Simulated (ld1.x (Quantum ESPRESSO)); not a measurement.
# PBE TM dataset for ytterbium, scalar-relativistic all-electron reference.

* Element: ytterbium
* Generator: ld1.x (Quantum ESPRESSO) 7.5
* Type: norm-conserving Troullier–Martins (Kleinman–Bylander form)
* Functional: PBE
* Relativity: scalar-relativistic
* Frozen core: [Kr] 4d10 4f13
* Valence charge: 11
* Reference configuration: 5s2 5p6 5d1 6s2 6p0
* Partial waves: 5p (bound): rc 2.40 bohr; 5d (bound): rc 2.40 bohr; 5s (bound): rc 1.60 bohr
* Local potential: the s channel
* Core correction: none

Occupied shells without a wave of their own: 6s. They enter only through the test configuration that unscreens the potential.

(1) Estimate the cutoffs (Ry, on a coarse ladder) from which the occupation-weighted sum of valence levels, in a spherical-Bessel basis at the reference potential, stays within 10 and 1 mRy of its value at 400 Ry.

(2) What does a ghost test show?

(3) Which valence shell sets the plane-wave cutoff?

(4) Tests: 5s2 5p6 5d1 6s1 6p0; 5s2 5p6 5d1 6s0 6p0; 5s2 5p6 5d0 6s0 6p0; 5s1 5p6 5d1 6s2 6p0; 5s2 5p6 5d1.5 6s1.5 6p0; 5s2 5p6 5d0 6s2 6p1; 5s2 5p6 5d2 6s1 6p0. Which has the largest error in its energy relative to the reference configuration, and how large is it?

Results:

(1) 55 Ry and 90 Ry.

(2) No extra level below or beside the all-electron valence levels (p, d, s, f tested).

(3) 5s: its level needs 70 Ry to come within 1 mRy, against 35 Ry for 6s.

(4) 5s2 5p6 5d0 6s0 6p0, with -1724 meV (all-electron minus pseudo) on +40.32 eV.

Time and hardware: the calculation behind this needed 2 s on one thread (processor not recorded).
